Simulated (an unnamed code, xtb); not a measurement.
Two isomers of C6H13F

Structure a is `CC(C)C(C)(C)F`, a singlet and structure b is `CC(C)C[C@H](C)F`, a singlet. Both are isolated molecules in the gas phase, relaxed with PBE0-D3(BJ)/def2-SVP; each stands in its lowest conformer found.

a (Å):

```yaml
atoms:
  - { symbol: C, position_ang: [0.5572, -1.9980, -0.0152] }
  - { symbol: C, position_ang: [0.9987, -0.7726, -0.8073] }
  - { symbol: C, position_ang: [1.8669, -1.1689, -1.9965] }
  - { symbol: C, position_ang: [-0.1704, 0.1416, -1.2222] }
  - { symbol: C, position_ang: [-0.9125, 0.7082, -0.0242] }
  - { symbol: C, position_ang: [-1.1268, -0.4887, -2.2189] }
  - { symbol: F, position_ang: [0.4132, 1.2378, -1.8684] }
  - { symbol: H, position_ang: [-0.0028, -1.7339, 0.8938] }
  - { symbol: H, position_ang: [1.4349, -2.5827, 0.2992] }
  - { symbol: H, position_ang: [-0.0752, -2.6654, -0.6225] }
  - { symbol: H, position_ang: [1.6173, -0.1415, -0.1439] }
  - { symbol: H, position_ang: [2.7927, -1.6531, -1.6506] }
  - { symbol: H, position_ang: [1.3520, -1.8848, -2.6570] }
  - { symbol: H, position_ang: [2.1422, -0.2876, -2.5917] }
  - { symbol: H, position_ang: [-1.4955, -0.0651, 0.4950] }
  - { symbol: H, position_ang: [-0.2065, 1.1560, 0.6910] }
  - { symbol: H, position_ang: [-1.6057, 1.4923, -0.3614] }
  - { symbol: H, position_ang: [-0.5961, -0.8057, -3.1272] }
  - { symbol: H, position_ang: [-1.8919, 0.2450, -2.5112] }
  - { symbol: H, position_ang: [-1.6356, -1.3622, -1.7868] }
```

b (Å):

```xyz
20

C    -0.2268   -1.8375   -0.2127
C    -0.8525   -0.4495   -0.1286
C    -2.1205   -0.3695   -0.9705
C    -1.1456   -0.0238    1.3110
C     0.0668    0.0524    2.2177
C    -0.2361    0.6105    3.5886
F     1.0207    0.8617    1.6156
H    -0.8854   -2.5981    0.2407
H    -0.0584   -2.1286   -1.2609
H     0.7466   -1.8840    0.2981
H    -0.1244    0.2755   -0.5319
H    -2.5617    0.6390   -0.9408
H    -1.9175   -0.6165   -2.0241
H    -2.8832   -1.0775   -0.6044
H    -1.8724   -0.7215    1.7652
H    -1.6302    0.9682    1.3018
H     0.5247   -0.9484    2.3190
H    -0.9518   -0.0336    4.1208
H    -0.6706    1.6184    3.5049
H     0.6831    0.6778    4.1880
```

**Question.** Estimate which is lower in electronic energy at CCSD(T)/def2-SVP + ΔMP2/def2-TZVPP, and by roughly how much.

**Answer.** The CCSD(T)/def2-SVP + ΔMP2/def2-TZVPP calculation puts structure a lower, by 3.2 kcal/mol.

The same difference at several levels:

```json
{"level": "GFN2-xTB", "geometry": "GFN2-xTB", "E(b) − E(a) (kcal/mol)": "+1.4", "departure from the last row (kcal/mol)": "−1.8", "job, with rough time for the two": "optimisation"}
{"level": "HF/STO-3G", "geometry": "GFN2-xTB", "E(b) − E(a) (kcal/mol)": "+0.1", "departure from the last row (kcal/mol)": "−3.1", "job, with rough time for the two": "single point, 0.44 s"}
{"level": "r2SCAN-D4/def2-SVP", "geometry": "GFN2-xTB", "E(b) − E(a) (kcal/mol)": "+3.8", "departure from the last row (kcal/mol)": "+0.6", "job, with rough time for the two": "single point, 4.6 s"}
{"level": "PBE0-D3(BJ)/def2-SVP", "geometry": "PBE0-D3(BJ)/def2-SVP", "E(b) − E(a) (kcal/mol)": "+2.7", "departure from the last row (kcal/mol)": "−0.5", "job, with rough time for the two": "optimisation, 56 s"}
{"level": "HF/def2-SVP", "geometry": "PBE0-D3(BJ)/def2-SVP", "E(b) − E(a) (kcal/mol)": "+0.7", "departure from the last row (kcal/mol)": "−2.5", "job, with rough time for the two": "part of the CCSD(T) run"}
{"level": "MP2/def2-SVP", "geometry": "PBE0-D3(BJ)/def2-SVP", "E(b) − E(a) (kcal/mol)": "+3.5", "departure from the last row (kcal/mol)": "+0.3", "job, with rough time for the two": "part of the CCSD(T) run"}
{"level": "CCSD(T)/def2-SVP", "geometry": "PBE0-D3(BJ)/def2-SVP", "E(b) − E(a) (kcal/mol)": "+3.3", "departure from the last row (kcal/mol)": "0.0", "job, with rough time for the two": "single point"}
{"level": "CCSD(T)/def2-SVP + ΔMP2/def2-TZVPP", "geometry": "PBE0-D3(BJ)/def2-SVP", "E(b) − E(a) (kcal/mol)": "+3.2", "departure from the last row (kcal/mol)": "", "job, with rough time for the two": "single point, 2.5 min"}
```

As drawn, both hold the same kinds of bond in the same numbers. Structure a has 4 methyl groups, b 3.

HF/STO-3G finds them nearly level. The largest departure from CCSD(T)/def2-SVP + ΔMP2/def2-TZVPP is that of HF/STO-3G, 3.1 kcal/mol. The last row adds to CCSD(T) the change of the MP2 difference between the two basis sets, here 0.0 kcal/mol.

With thermal terms from frequencies at re-optimised GFN2-xTB minima (ideal gas, soft modes damped towards free rotors, one conformer each, 298.15 K, 1 atm): on the last row, ΔE + ΔZPE = +3.5, ΔH = +3.5, ΔG = +3.0 kcal/mol.

The correlated steps freeze 7 core orbitals. Mirror images aren't counted in ΔG. Codes used: unnamed code, xtb 6.7.1; the last row on 4 threads of Arm Neoverse V1 on a shared host.

Wall-clock times with 20 atoms in the input: unnamed code (10 runs), 0.22 to 63 s each. They ran on 4 threads of Arm Neoverse V1. Each time covers all that its run computed. The machines were shared, so the times are rough. The unnamed code was a development build.
